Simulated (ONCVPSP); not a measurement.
Building the ONCV potential for Gd (PBE, fully relativistic).

Input for ONCVPSP 4.0.1:

```
# ATOM AND REFERENCE CONFIGURATION
# atsym  z   nc   nv     iexc    psfile
  Gd 64.00   10    2        4      upf
#
#   n    l    f
    1    0    2.00
    2    0    2.00
    2    1    6.00
    3    0    2.00
    3    1    6.00
    3    2   10.00
    4    0    2.00
    4    1    6.00
    4    2   10.00
    4    3    7.00
    5    0    2.00
    5    1    6.00
#
# PSEUDOPOTENTIAL AND OPTIMIZATION
# lmax
    2
#
#   l,   rc,      ep,       ncon, nbas, qcut
    0    1.60    0.00    4    8    7.00
    1    1.55    0.00    5    9    4.60
    2    1.45    0.04    4    7    6.30
#
# LOCAL POTENTIAL
# lloc, lpopt,  rc(5),   dvloc0
    4    5    1.05    6.00
#
# VANDERBILT-KLEINMAN-BYLANDER PROJECTORs
# l, nproj, debl
    0    2    1.90
    1    2    0.80
    2    2    0.90
#
# MODEL CORE CHARGE
# icmod, fcfact, rcfact
    3    5.00    1.40
#
# LOG DERIVATIVE ANALYSIS
# epsh1, epsh2, depsh
   -4.00    5.00    0.02
#
# OUTPUT GRID
# rlmax, drl
    6.00    0.01
#
# TEST CONFIGURATIONS
# ncnf
    4
# nvcnf
#   n    l    f
    4
    5    0    2.00
    5    1    6.00
    5    2    1.00
    6    0    2.00
#
    4
    5    0    2.00
    5    1    6.00
    5    2    1.00
    6    0    1.00
#
    3
    5    0    2.00
    5    1    6.00
    5    2    1.00
#
    4
    5    0    1.00
    5    1    6.00
    5    2    1.00
    6    0    2.00
#
```

Command:

```bash
oncvpspr.x < Gd.dat > Gd.out
```

The program printed (shortened: citation, most of the input echo, consistency checks and plot data are left out):

```
ONCVPSP  (Optimized Norm-Conservinng Vanderbilt PSeudopotential)
relativistic version 4.0.1

#   n    l    f        energy (Ha)
    1    0    2.00    -1.8403059D+03
    2    0    2.00    -3.0447414D+02
    2    1    6.00    -2.6356080D+02    -2.8913418D+02
    3    0    2.00    -6.8212777D+01
    3    1    6.00    -5.6324745D+01    -6.1571029D+01
    3    2   10.00    -4.3724622D+01    -4.4867525D+01
    4    0    2.00    -1.4474475D+01
    4    1    6.00    -1.0722089D+01    -1.1889304D+01
    4    2   10.00    -6.2548441D+00    -6.4658387D+00
    4    3    7.00    -1.2245967D+00    -1.2526191D+00
    5    0    2.00    -2.7406245D+00
    5    1    6.00    -1.8550525D+00    -2.0209394D+00

Reference configufation results
  iterations    26
  all-electron total energy (Ha)   -1.12786773D+04

Begin loop to  construct optimized pseudo wave functions
and semi-local pseudopoentials for all angular momenta

WARNING wellstate: negative energy specified for n= 6 l=  0
WARNING scattering state with energy  0.25000000
WARNING will be used for the first projector

   Wellstate for l =  0  n =  7 kap= -1
     eigenvalue =   0.2500
     asymptotic potential =   0.7500
     half-point radius =  2.9996

Calculating optimized projector #   1

 for l=   0

    Fraction of norm inside rc  0.763457
    Optimizing pswf for qcut=   6.99 a_B^-1,  ecut=  24.44 Ha
    Residual kinetic energy error=  1.61D-05 Ha
 ERROR pspot:  first pseudo wave function has node,          program will stop
 ERROR pspot: try changing psp parameters for this l
```

The run stopped because the optimised pseudo-wave of the first projector has a node, so the radial equation cannot be inverted for a potential.

The run took about 0.36 s on one core of a shared server CPU.
